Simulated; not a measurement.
Species: V4+. Configuration: [Ar] 4d1 (not the ground configuration). Method: non-relativistic Kohn-Sham, BLYP, spin-polarised, spherical densities, point nucleus; open shells are filled with parallel spins first; computed with a radial shooting solver on a logarithmic mesh with Libxc functionals.

Normalised radial functions P(r) = r R(r), r in bohr:

r	2p down	3p down	4d up
0.002183	0.0017	0.0007	0.0000
0.002842	0.0029	0.0011	0.0000
0.003701	0.0049	0.0019	0.0000
0.004858	0.0083	0.0032	0.0000
0.006326	0.0138	0.0054	0.0000
0.008237	0.0230	0.0089	0.0000
0.01073	0.0378	0.0147	0.0001
0.01397	0.0619	0.0241	0.0001
0.01819	0.1000	0.0389	0.0003
0.02387	0.1616	0.0628	0.0006
0.03108	0.2528	0.0980	0.0012
0.04047	0.3865	0.1494	0.0024
0.0527	0.5734	0.2207	0.0049
0.06862	0.8193	0.3127	0.0097
0.08936	1.1162	0.4194	0.0187
0.1173	1.4415	0.5253	0.0353
0.1527	1.7118	0.5877	0.0625
0.1989	1.8496	0.5584	0.1051
0.259	1.7764	0.3855	0.1655
0.3372	1.4734	0.0485	0.2409
0.4391	1.0179	-0.4042	0.3176
0.5763	0.5474	-0.8534	0.3690
0.7504	0.2244	-1.1006	0.3514
0.9771	0.0638	-1.0532	0.2281
1.272	0.0114	-0.7647	-0.0083
1.657	0.0011	-0.4127	-0.3111
2.175	0.0000	-0.1522	-0.5806
2.832	0.0000	-0.0366	-0.6665
3.687	0.0000	-0.0050	-0.5133
4.801	0.0000	-0.0003	-0.2569
6.252	0.0000	0.0000	-0.0771
8.141	0.0000	0.0000	-0.0122

2p down: eigenvalue -573.01 eV, 0 radial nodes, <r> = 0.275 bohr, 90 % of the charge inside 0.451 bohr. 3p down: eigenvalue -106.45 eV, 1 radial node at r = 0.348 bohr, <r> = 0.949 bohr, 90 % of the charge inside 1.44 bohr. 4d up: eigenvalue -26.478 eV, 1 radial node at r = 1.26 bohr, <r> = 2.90 bohr, 90 % of the charge inside 4.22 bohr.

Timing: the run behind this took 0.08 s of wall time on one thread (processor not recorded).
